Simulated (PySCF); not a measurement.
# Finite-field polarisability of Re²⁺ (rhenium, charge +2)

[Xe] 4f14 5d5, high-spin 6S determinant. Calculation: PySCF 2.14, in def2-TZVPPD with the def2 core potential (60 electrons) (6s5p3d2f1g, 59 functions); a scalar-relativistic core potential. Frozen: 5s2 5p6. Energy changes in a uniform field (μhartree):

```tsv
axis	F (au)	HF	MP2	CCSD	CCSD(T)
x	0.0044	-100.009	-100.901	-101.427	-101.545
x	0.0088	-400.255	-403.825	-405.934	-406.408
```

Question: Derive α along x at CCSD(T) from the two fields.

Answer: With ΔE = −αF²/2 − γF⁴/24, α = −(16 ΔE(F) − ΔE(2F))/(6F²) = 10.49 bohr³.

Question: And the mean polarisability at each level?

Answer: HF 10.33, MP2 10.42, CCSD 10.48, CCSD(T) 10.49 bohr³.
